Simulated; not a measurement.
The americium ion Am2+, 93 electrons, occupied as [Rn] 5f7 (the NIST ground configuration). All-electron calculation, scalar-relativistic Kohn-Sham, PBE, spin-polarised, spherical densities, point nucleus; open shells are filled with parallel spins first (spin-orbit coupling, left out, can overturn this in heavy ions). Program: a radial shooting solver on a logarithmic mesh with Libxc functionals.

Radial electron density D(r) = 4 pi r^2 rho(r):

```
   r/bohr * D(r) (the largest magnitude, 188, reaches the edge; | marks zero)
 0.002658 |                      *
 0.003574 |                            *
 0.004805 |                                   *
  0.00646 |                                       *
 0.008686 |                                        *
  0.01158 |                                     *
  0.01558 |                                   *
  0.02094 |                                     *
  0.02815 |                                              *
  0.03785 |                                                      *
  0.05048 |                                                   *
  0.06788 |                                           *
  0.09126 |                                                *
   0.1227 |                                                    *
   0.1636 |                                      *
     0.22 |                                  *
   0.2958 |                                      *
   0.3977 |                       *
   0.5347 |            *
   0.7131 |           *
   0.9588 |      *
    1.289 |   *
    1.733 | *
     2.33 |*
    3.108 *
    4.178 *
    5.618 *
```

D(r) has 4 maxima, at r = 0.00802, 0.0404, 0.113, 0.277 bohr, and minima at 0.0163, 0.0712, 0.198 bohr, inside which lie 1.82, 10.78, 30.09 electrons.

The calculation behind this took 0.36 s (wall time) on one thread (processor not recorded).
